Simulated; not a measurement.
Reactions of `CB[SiH2]OC`.

Isolated molecules relaxed with PBE0-D4/def2-TZVP; ΔE leaves out vibrations. CBS: MP2 limit from def2 TZ/QZ plus the TZ coupled-cluster correction, frozen cores. This one scheme is used for every species. Each species was taken in one conformer, which may not be the lowest.

(1) Order these by ΔE at CCSD(T)/CBS, lowest first. (Estimate.)
A. `CB[SiH2]OC` + H₂O → `CO[SiH2]BO` + CH₄
B. `CB[SiH2]OC` + `NC(N)S` → `CSC(N)N` + `B[SiH2]OC`
C. `CB[SiH2]OC` + `O[SiH2]O[SiH](O)O` → `CO[SiH2]O[SiH](O)O` + `CB[SiH2]O`
D. `CB[SiH2]OC` → `CB[SiH3]` + `C=O`
E. `CB[SiH2]OC` + H₂S → `CB[SiH2]S` + CH₃OH
F. `CB[SiH2]OC` → `BC` + `CO[SiH]`
G. `CB[SiH2]OC` + `BC([SiH3])[SiH2]F` → `CB[SiH2][SiH2]F` + `BC([SiH3])OC`

Largest T1 diagnostic: 0.015, for `CO[SiH]`.

Answers

(1) A (-147.7 kJ/mol), C (+0.5 kJ/mol), E (+23.2 kJ/mol), B (+56.4 kJ/mol), F (+155.4 kJ/mol), D (+188.6 kJ/mol), G (+210.3 kJ/mol).

Wall times of runs on species here: PBE0-D4/def2-TZVP vibrational analysis (16 runs), 0.8 s to 3.8 min each. They ran on 2 to 4 threads of Arm Neoverse V1 or Arm Neoverse V2 (where recorded). Some shared hosts; development build.
